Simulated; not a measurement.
Reactions of CH₇NSSi, SMILES `NC([SiH3])S`.

Program: an electronic-structure code. Geometries: PBE0-D4/def2-TZVP. ΔE: electronic, gas phase. CCSD(T)/CBS adds triple-zeta CCSD(T) − MP2 to the extrapolated MP2 energy (def2 sets, frozen cores). This one scheme is used for every species. For Ge, Mg outer-core shells are correlated without core-valence functions, which leaves a few kJ/mol of doubt a bond. Scalar relativity is left out up to krypton. One conformer a species, not always the lowest. Close contacts that the SMILES don't draw, and that count in the energies: Cl···Al 2.70 Å in `[NH2][AlH][CH2]Cl`.

Order these by ΔE at CCSD(T)/CBS, lowest first. (An estimate is asked.)
A. `NC([SiH3])S` + `[OH][Mg][Cl]` → `[SiH3][O][Mg][Cl]` + `NCS`
B. `NC([SiH3])S` + `O[SiH3]` → `[SiH3]OC([SiH3])S` + NH₃
C. `NC([SiH3])S` + `[NH2][AlH][CH2]Cl` → `[NH2][AlH][CH]([SiH3])Cl` + `NCS`
D. `NC([SiH3])S` + NH₃ → `NC(N)S` + SiH₄
E. `NC([SiH3])S` + `[OH][GeH]([F])[SH]` → `[OH][GeH]([SiH3])[SH]` + `NC(F)S`
F. `NC([SiH3])S` + H₂O → `OC([SiH3])S` + NH₃
G. `NC([SiH3])S` + `N[Si](N)(O)O` → `N[Si](N)(O)O[SiH3]` + `NCS`
H. `NC([SiH3])S` + H–F → `NC(F)[SiH3]` + H₂S

A (-29.9 kcal/mol), G (-26.3 kcal/mol), C (-1.7 kcal/mol), B (+2.2 kcal/mol), H (+4.6 kcal/mol), F (+6.8 kcal/mol), D (+9.7 kcal/mol), E (+24.3 kcal/mol).

Largest T1 diagnostic: 0.012, for `[SiH3]OC([SiH3])S`.

Wall-clock times of runs on species here (2 to 14 atoms): PBE0-D4/def2-TZVP relaxation (21 runs), 0.6 s to 2.2 min each on 2 to 4 threads, plus one NVIDIA H100 GPU for one of the runs; PBE0-D4/def2-TZVP vibrational analysis (16 runs), 0.8 s to 3.2 min each on 2 to 4 threads. They ran on various AMD EPYC, Arm Neoverse and Intel Xeon processors (where recorded). Some hosts and some GPUs were shared with other jobs. The program was a development build.
